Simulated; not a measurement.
Initial-state core-level shifts of neutral bohrium when its valence configuration changes from [Rn] 5f14 6d5 7s2. Method: Dirac Kohn-Sham, PBE, spin-unpolarised, spherical densities, finite nucleus; open shells fill j = l - 1/2 first; Fermi nuclear charge, rms radius 5.97 fm (estimated from 0.836 A^(1/3) + 0.57 fm); computed with a radial shooting solver on a logarithmic mesh with Libxc functionals. Shifts are changes of the shell-averaged eigenvalues in eV (positive: less bound); the change of the density at the nucleus, which sets a Mossbauer isomer shift, is in e/bohr^3, on a base of 2.244e+07.

| valence | 2s | 3d | 4s | 4p | density at nucleus |
|---|---|---|---|---|---|
| 5f14 6d4.5 7s2 7p0.5 | -1.195 | -1.201 | -1.197 | -1.197 | +114 |
| 5f13.5 6d5.5 7s2 | -3.666 | -3.973 | -3.921 | -3.902 | +308 |
| 5f14 6d6 7s1 | +0.986 | +0.995 | +0.984 | +0.985 | -838 |
| 5f14 6d4.5 7s1.5 7p1 | -1.799 | -1.806 | -1.805 | -1.805 | -232 |
| 5f13.5 6d5 7s2 7p0.5 | -4.909 | -5.223 | -5.166 | -5.147 | +428 |
| 5f14 6d5 7s1.5 7p0.5 | -0.619 | -0.621 | -0.624 | -0.623 | -335 |
| 5f13 6d5 7s2 7p1 | -9.980 | -10.619 | -10.495 | -10.455 | +881 |
| 5f13 6d6 7s2 | -7.376 | -8.004 | -7.891 | -7.851 | +620 |
| 5f13.5 6d4.5 7s2 7p1 | -6.184 | -6.502 | -6.440 | -6.421 | +559 |

Timing: 10 timed runs behind this needed 0.23 to 0.26 s of wall time each (median 0.25 s), on one thread (processor not recorded).
